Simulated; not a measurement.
CH4F2O2Si, SMILES `OC(F)O[SiH2]F`, relaxed with RKS PBE-D4/def2-SVP from a rough embedded geometry. The force threshold is 0.03 eV/Å; the program also tests the step.

Total charge 0; spin multiplicity 1.

Start:

```xyz
10

O     0.231   -1.846   -1.407
C    -0.151   -0.591   -0.821
F    -1.407   -0.814   -0.457
O     0.600   -0.386    0.394
Si    0.371    1.099    1.062
F     0.352    2.251   -0.061
H    -0.342   -2.456   -1.001
H    -0.117    0.194   -1.525
H    -0.975    1.143    1.789
H     1.436    1.407    2.028
```

```json
{"step": "1", "energy (eV)": "-18484.1836", "largest force (eV/Å)": "3.649", "largest move (Å)": "0.000"}
{"step": "2", "energy (eV)": "-18484.6322", "largest force (eV/Å)": "2.070", "largest move (Å)": "0.077"}
{"step": "3", "energy (eV)": "-18484.7562", "largest force (eV/Å)": "0.917", "largest move (Å)": "0.143"}
{"step": "4", "energy (eV)": "-18484.8164", "largest force (eV/Å)": "0.499", "largest move (Å)": "0.200"}
{"step": "5", "energy (eV)": "-18484.8437", "largest force (eV/Å)": "0.368", "largest move (Å)": "0.200"}
{"step": "6", "energy (eV)": "-18484.8613", "largest force (eV/Å)": "0.115", "largest move (Å)": "0.143"}
{"step": "7", "energy (eV)": "-18484.8649", "largest force (eV/Å)": "0.070", "largest move (Å)": "0.055"}
{"step": "8", "energy (eV)": "-18484.8660", "largest force (eV/Å)": "0.036", "largest move (Å)": "0.050"}
{"step": "9", "energy (eV)": "-18484.8664", "largest force (eV/Å)": "0.141", "largest move (Å)": "0.040"}
{"step": "10", "energy (eV)": "-18484.8672", "largest force (eV/Å)": "0.031", "largest move (Å)": "0.025"}
{"step": "11", "energy (eV)": "-18484.8674", "largest force (eV/Å)": "0.020", "largest move (Å)": "0.033"}
```

End:

```xyz
10

O     0.001   -1.927   -1.288
C    -0.194   -0.617   -0.985
F    -1.524   -0.374   -0.610
O     0.616   -0.230    0.080
Si    0.313    1.075    1.103
F     0.179    2.433    0.204
H     0.023   -2.418   -0.441
H    -0.004   -0.013   -1.899
H    -0.949    0.915    1.884
H     1.538    1.156    1.952
```

It took 10 s on 4 threads of an Intel Xeon Platinum 8488C on a shared host, with 0.17 GiB of host memory at the peak.
